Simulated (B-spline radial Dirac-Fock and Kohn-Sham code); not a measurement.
# Cf⁴⁸⁺: scattering cross sections and density moments

System: californium as Cf⁴⁸⁺, [Kr] 4d10 4f4.

Input of the calculation (task.json; shells as n, l, electrons):

```json
{"items": [{
  "Z": 98,
  "q": 48,
  "cfg": [[1, 0, 2], [2, 0, 2], [2, 1, 6], [3, 0, 2], [3, 1, 6], [3, 2, 10], [4, 0, 2], [4, 1, 6], [4, 2, 10], [4, 3, 4]],
  "A": 251,
  "rrms": 5.8435,
  "do": ["scatter"],
  "s": [0.0, 0.09, 0.1, 0.12, 0.14, 0.16, 0.19, 0.22, 0.25, 0.3, 0.34, 0.4, 0.47, 0.55, 0.64, 0.75, 0.88, 1.02, 1.2, 1.4, 1.63, 1.91, 2.23],
  "pz": [0, 0.1, 0.2, 0.3, 0.4, 0.5, 0.6, 0.8, 1.0, 1.2, 1.4, 1.6, 1.8, 2.0, 2.5, 3.0, 4.0, 5.0, 7.0, 10.0, 15.0, 20.0, 30.0, 40.0, 60.0, 100.0],
  "hv_scatter": [2000, 5000, 8047.8, 17479.3, 20000, 50000, 100000, 500000]
}]}
```

Command: `python xray_run.py task.json out`

The computed values come from an atomic code on a B-spline grid: Dirac-Fock orbitals of the configuration average with a finite nucleus.

| Quantity | Value |
| --- | --- |
| Sum of ⟨r⟩ | 9.161 bohr |
| Sum of ⟨r²⟩ | 2.501 bohr² |
| Sum of ⟨1/r⟩ | 803.58 per bohr |
| Langevin diamagnetic susceptibility | -1.98 × 10⁻⁶ cm³/mol |
| Lamb shielding (α²/3)Σ⟨1/r⟩ | 14260 ppm |

Coherent scattering is the Thomson cross section weighted by f₀², without anomalous dispersion; incoherent scattering is Klein-Nishina weighted by S. The Lamb formula is the non-relativistic shielding expression. Electron correlation is left out. A dash stands where the photon energy is too low for the impulse approximation behind that column.

```
hν (keV)  coherent (b)  incoherent (b)  incoherent per electron (b)
       2          1647               –                            –
       5          1568               –                            –
  8.0478          1436               –                            –
 17.4793         945.0           5.496                        0.110
      20         835.4           6.456                        0.129
      50         283.5           13.79                        0.276
     100         99.09           17.16                        0.343
     500         5.952           13.64                        0.273
```

Incoherent scattering overtakes coherent scattering between 100 and 500 keV.
